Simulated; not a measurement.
Cartesian coordinates in Å:
```
O 1.7331 0.9815 1.3842
C 0.8689 0.4570 0.7703
N 0.6349 0.3256 -0.5947
Si -0.7989 -0.5209 -0.2290
F -0.8594 -2.0383 -0.6249
Cl -2.5669 0.2857 -0.7118
O -0.2352 -0.2193 1.3057
H 1.2236 0.7287 -1.2999
```

The species carries charge 0 and has multiplicity 1.

List the PBE0/def2-TZVPP orbital energies in eV. (Best estimate.)

Computed: Occupied: -2768.57, -1806.01, -675.11, -524.02, -522.82, -392.70, -283.01, -260.44, -198.71, -198.58, -198.57, -148.04, -102.73, -102.73, -102.72, -34.60, -31.55, -29.38, -25.82, -24.40, -17.81, -16.96, -15.38, -14.91, -14.44, -13.60, -13.55, -13.15, -12.17, -11.41, -10.79, -10.65, -9.93, -9.12, -8.88. Lowest empty: -0.11, 0.48, 0.55, 1.24, 2.07, 2.72, 2.78, 3.99.
